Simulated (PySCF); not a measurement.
[WCl(CO)5]-, C5ClO5W (charge -1 and singlet state).
Geometry (PBE0-D3(BJ)/def2-SVP, Å), atoms numbered from 1 in this order:
```
atom  x, y, z in Å
W1     0.0086   -0.0057    0.2094
Cl2   -0.0074   -0.0250    2.7765
C3     0.0196    0.0008   -1.7664
O4     0.0263    0.0016   -2.9324
C5     2.0670    0.0051    0.2281
O6     3.2176    0.0094    0.2029
C7    -2.0492   -0.0187    0.2078
O8    -3.1997   -0.0259    0.1738
C9    -0.0033    2.0517    0.2483
O10   -0.0085    3.2024    0.2471
C11    0.0198   -2.0640    0.2331
O12    0.0247   -3.2146    0.2228
```

The calculation used PBE0-D3(BJ)/def2-SVP geometry optimisation, gas phase, def2 core potentials past Kr in PySCF.

Problem. Which atoms are bound to W1, and at what distances?

Solution. 6 atoms: C3 1.976 Å, C7 2.058 Å, C9 2.058 Å, C11 2.058 Å, C5 2.059 Å, Cl2 2.567 Å. The nearest atom not counted as bound is O4, at 3.14 Å.

Problem. List the angles at W1.

Solution. 
```csv
angle,degrees,distance of the outer atoms (Å)
Cl2–W1–C3,179.8,4.54
C5–W1–C7,179.5,4.12
C9–W1–C11,178.3,4.12
C3–W1–C9,90.9,2.88
C3–W1–C11,90.8,2.87
C3–W1–C7,90.3,2.86
C3–W1–C5,90.2,2.86
C7–W1–C9,90.0,2.91
C5–W1–C9,90.0,2.91
C5–W1–C11,90.0,2.91
C7–W1–C11,90.0,2.91
Cl2–W1–C5,89.8,3.29
Cl2–W1–C7,89.7,3.28
Cl2–W1–C9,89.3,3.27
Cl2–W1–C11,88.9,3.26
```

Problem. What is the shape at W1?

Solution. Octahedral: the three widest angles are 179.8°, 179.5° and 178.3°, the others run from 88.9° to 90.9°. The W–C distances aren't all alike: 1.976 to 2.059 Å.

Problem. What are the other bond lengths?

Solution. C3–O4 1.166 Å; C5–O6 and 3 like bonds 1.151 Å.

Problem. Give some angles away from the centre.

Solution. W1–C3–O4 179.8°, W1–C5–O6 178.2°, W1–C9–O10 178.9°.

Point group: C4v (tolerance 0.08 Å). Charge -1, singlet. No frequency check.

The PBE0-D3(BJ)/def2-SVP geometry optimisation behind this (12 atoms in its input) needed 4.8 min (wall time) on one thread of Arm Neoverse V1, with a peak memory of 0.95 GiB. The host was shared, so the time is rough.
